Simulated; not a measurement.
Computed with an electronic-structure code on PBE0-D4/def2-TZVP structures; ΔE is electronic, products minus reactants. CCSD(T)/CBS is the MP2 limit (def2-TZVPP, def2-QZVPP) plus CCSD(T) − MP2 in def2-TZVPP, frozen cores. Functionals use def2-TZVPP. For As outer-core shells are correlated without core-valence functions, which leaves a few kJ/mol of doubt a bond. Scalar relativity is left out up to krypton. Each species was taken in one conformer, which may not be the lowest.

Reaction (formal exchange of groups at the Si–C bond): `NC[SiH]([SiH3])S` + `N[AsH2]` → `[SiH3][SiH](S)[AsH2]` + `NCN`

```
             level  ΔE (kcal/mol)
           ωB97M-V           -6.3
CCSD(T)/def2-TZVPP           -7.0
     MP2/CBS(def2)           -7.5
    CCSD/CBS(def2)           -7.5
```

Problem. What does CCSD(T)/CBS give? (An estimate is asked.)

Solution. The calculation gave: -7.6 kcal/mol. The listed levels differ from it by 1.3, 0.6, 0.1, 0.1 kcal/mol.

Largest T1 diagnostic among the species: 0.012.

CCSD(T)/CBS has its own doubt, a few kJ/mol and more with outer-core shells, so smaller differences from it don't rank the levels.

Wall times of runs on species here: PBE0-D4/def2-TZVP vibrational analysis (2 runs), 45 to 65 s each. They ran on 2 threads of Arm Neoverse V1 or Intel Xeon Platinum 8375C. Shared hosts; development build.
